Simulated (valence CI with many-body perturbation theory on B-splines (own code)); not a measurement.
## Fl¹⁰⁸⁺: key properties

Method: configuration interaction combined with many-body perturbation theory (CI+MBPT): four valence electrons over a frozen Dirac-Fock core [He], a basis of 11 s, 11 p, 10 d, 8 f, 5 g, 2 h functions for each j, with the one-electron correlation potential Σ1, the two-electron term Σ2, the three-electron term Σ3, Breit, model QED; selected CI, second order for the rest, scaled by the run's own slope (own B-spline code, finite nucleus).

No measured spectrum was set against this ion. As an estimate, large intervals hold to a few tenths of a per cent, small ones and those within an open d or f shell to about a per cent. Among the levels kept, up to 1900 cm⁻¹ of a level comes from second order outside the variational space, and about a tenth of that is noise between levels of different J, which matters for small intervals. The start configuration was taken from a lighter ion of the sequence.

Levels are named by their leading jj configuration (3d3/2^4 stands for four electrons in 3d with j = 3/2), which in mixed levels can hold well under half, so a name can repeat and another be missing.

Rates and lifetimes use the calculated energies. Strong lines usually hold to 10 to 20 %, long lifetimes can be off by a factor of two.

(1) What is the ground level?

(2) Where does the other parity begin?

(3) How well does LS coupling describe the low levels?

(4) What is the ionisation energy?

(5) Name the longest-lived excited levels whose lifetime is computed, and their main decay.

Answers

(1) (2s^2 2p1/2^2) J=0, composition 67 % 2s2.2p2 3P + 33 % 2s2.2p2 1S.

(2) At (2s 2p1/2^2 2p3/2) J=2, 12947 eV.

(3) Among the lowest 20 levels the leading LS term, summed over configurations, holds 68 % on average. For single configurations the figures are 67 % in LS and 100 % in jj coupling. Terms mix most in the J = 1 level at 13119 eV, where the leading one holds 33 %.

(4) 55274 eV.

(5) (2s 2p1/2^2 2p3/2) J=2 at 12947 eV lives 6.52 ps, mostly by M2 to (2s^2 2p1/2^2) J=0; (2s^2 2p1/2 2p3/2) J=2 at 12432 eV lives 2.64 ps, mostly by E2 to (2s^2 2p1/2^2) J=0.

Run time: the run behind this needed 1.7 min of wall time on one thread of Arm Neoverse V2. The host was shared with other jobs.
